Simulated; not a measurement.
Results of a calculation; reference values are marked as such.
All-electron atom: Ac+ in [Rn] 7s1 6d1 (not the ground configuration).

Level of theory: Dirac Kohn-Sham, exchange-only PBE, spin-unpolarised, spherical densities, point nucleus; open shells are shared between the two j in proportion to 2j + 1 (a radial shooting solver on a logarithmic mesh with Libxc functionals).

Energy parts (hartree):
total: -25780.4215
kinetic: 31102.7741
electron-nucleus: -66104.2083
Hartree: 9665.9373
exchange: -444.9246

Orbitals (lengths in bohr, moments of r in powers of bohr; <r^-3> diverges for s and p1/2; r(90%) holds 90 % of the orbital's charge):
orbital  occ.  eigenvalue (hartree)  r(90%)   <1/r>      <r^2>  <r^-3>  small-component weight
1s1/2       2             -3928.404  0.0264   116.1  0.0002867       -                1.18e-01
2s1/2       2             -724.5486  0.0938   29.12   0.004250       -                2.77e-02
2p1/2       2             -697.7434  0.0815   29.01   0.002950       -                2.78e-02
2p3/2       4             -578.2501  0.0945   21.93   0.004120   31330                2.38e-02
3s1/2       2             -180.7479   0.228   10.62    0.02749       -                9.44e-03
3p1/2       2             -168.6158   0.220   10.52    0.02479       -                9.39e-03
3p3/2       4             -141.3297   0.244   8.649    0.03097    7659                8.21e-03
3d3/2       4             -121.9529   0.219   8.552    0.02335    1358                8.11e-03
3d5/2       6             -116.3266   0.226   8.163    0.02500    1065                7.81e-03
4s1/2       2             -45.01413   0.484   4.541     0.1287       -                3.37e-03
4p1/2       2             -39.61367   0.488   4.427     0.1290       -                3.27e-03
4p3/2       4             -32.62366   0.538   3.784     0.1576    1980                2.82e-03
4d3/2       4             -23.97363   0.551   3.600     0.1587   326.2                2.61e-03
4d5/2       6             -22.67865   0.566   3.464     0.1680   249.2                2.50e-03
4f5/2       6             -11.34291   0.587   3.180     0.1666   59.81                2.16e-03
4f7/2       8             -11.01679   0.595   3.128     0.1714   56.20                2.11e-03
5s1/2       2              -9.77766    1.01   1.983     0.5712       -                1.04e-03
5p1/2       2              -7.74791    1.07   1.868     0.6285       -                9.45e-04
5p3/2       4              -6.17965    1.18   1.633     0.7702   441.9                7.96e-04
5d3/2       4              -3.22981    1.38   1.402      1.017   58.15                6.10e-04
5d5/2       6              -3.00313    1.43   1.352      1.082   43.80                5.78e-04
6s1/2       2              -1.65509    2.28  0.8248      2.873       -                2.42e-04
6p1/2       2              -1.09415    2.61  0.7231      3.683       -                1.89e-04
6p3/2       4              -0.84772    2.96  0.6282      4.719   67.07                1.48e-04
6d3/2     0.4              -0.25428    4.94  0.3974      12.08   4.174                5.87e-05
6d5/2     0.6              -0.23846    5.18  0.3788      13.23   3.013                5.34e-05
7s1/2       1              -0.29697    5.93  0.3062      18.94       -                3.73e-05
7p1/2       0              -0.19536    7.42  0.2440      29.28       -                2.35e-05
7p3/2       0              -0.16971    8.21  0.2171      36.36   7.151                1.91e-05

The highest occupied level is 6d5/2 at -6.489 eV. The density falls to 0.001 e/bohr^3 at r = 4.98 bohr. Summed over all electrons, <r^2> = 85.41 bohr^2, which gives a Langevin (diamagnetic) susceptibility term of -67.6 x 10^-6 cm^3/mol.

Cost: the run behind this took 0.25 s (wall time) on one thread (processor not recorded).
